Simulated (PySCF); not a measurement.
Isomers of C3H8SSi, one GFN2-xTB conformer each. Single-point energies are computed at PBE0/pcSseg-1 (PySCF, gas phase, no added dispersion term), electronic only.

Question: Rank them by PBE0/pcSseg-1 energy, lowest first (kJ/mol).
A. `[CH2:1]=[CH:2][CH2:3][SiH2:4][SH:5]` with C1–C2–C3–Si4 -102°, C2–C3–Si4–S5 59°, C3–Si4–S5–H -25°
B. `[CH3:1][S:2][C@H:3]1[CH2:4][SiH2:5]1` with C1–S2–C3–C4 -150°
C. `[SiH3:1][S:2][CH:3]1[CH2:4][CH2:5]1` with Si1–S2–C3–C4 78°
D. `[CH2:1]=[CH:2][SiH2:3][S:4][CH3:5]` with C1–C2–Si3–S4 109°, C2–Si3–S4–C5 -59°

Answer: A (0.0), D (20.8), C (56.5), B (136.5).

As drawn, the lowest has an S–H bond and a C=C bond outside aromatic rings, which the highest lacks; the highest has a three-membered ring, which the lowest lacks. GFN2-xTB itself gives, in the same order: 25.2, 63.1, 0.0, 171.8. GFN2-xTB puts [SiH3]SC1CC1 lowest instead; measured from each level's own lowest isomer, the values differ by up to 56.5 kJ/mol ([SiH3]SC1CC1: 0.0 against 56.5).

Q: Which frontier levels, dipoles and rotational constants go with these structures?

A: 
```json
{"SMILES": "C=CC[SiH2]S", "HOMO (eV, PBE0/pcSseg-1)": "-7.14", "LUMO (eV)": "-0.16", "dipole (D)": "2.23", "A, B, C (MHz)": "4242, 2086, 1509"}
{"SMILES": "C=C[SiH2]SC", "HOMO (eV, PBE0/pcSseg-1)": "-6.72", "LUMO (eV)": "-0.71", "dipole (D)": "2.21", "A, B, C (MHz)": "4812, 1952, 1552"}
{"SMILES": "[SiH3]SC1CC1", "HOMO (eV, PBE0/pcSseg-1)": "-6.80", "LUMO (eV)": "0.33", "dipole (D)": "1.69", "A, B, C (MHz)": "6906, 1839, 1576"}
{"SMILES": "CS[C@H]1C[SiH2]1", "HOMO (eV, PBE0/pcSseg-1)": "-6.00", "LUMO (eV)": "0.07", "dipole (D)": "1.72", "A, B, C (MHz)": "5823, 2021, 1650"}
```

Time and hardware: 4 timed runs behind this (PBE0/pcSseg-1 NMR shielding; inputs of 13 atoms) took 12 to 57 s of wall time each, on one thread of various Arm Neoverse and Intel Xeon processors (where recorded). Some hosts were shared, so the times are rough.
